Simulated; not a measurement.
The silicon ion Si2+, configuration [Ne] 3s1.5 4f0.5 (fractional occupations, a model configuration). All-electron calculation, Dirac Kohn-Sham, PBEsol, spin-unpolarised, spherical densities, point nucleus; open shells are shared between the two j in proportion to 2j + 1. Program: a radial shooting solver on a logarithmic mesh with Libxc functionals.

X-ray form factor f0, the Fourier transform of the density (f0(0) = 12):

| sin(theta)/lambda (1/angstrom) | f0 (electrons) |
|---|---|
| 0.05 | 11.531 |
| 0.1 | 10.862 |
| 0.15 | 10.253 |
| 0.2 | 9.586 |
| 0.25 | 8.927 |
| 0.3 | 8.315 |
| 0.4 | 7.217 |
| 0.5 | 6.210 |
| 0.6 | 5.275 |
| 0.8 | 3.730 |
| 1 | 2.698 |
| 1.25 | 1.970 |
| 1.5 | 1.602 |
| 2 | 1.264 |

Timing: the run behind this took 0.08 s (wall time) on one thread (processor not recorded).
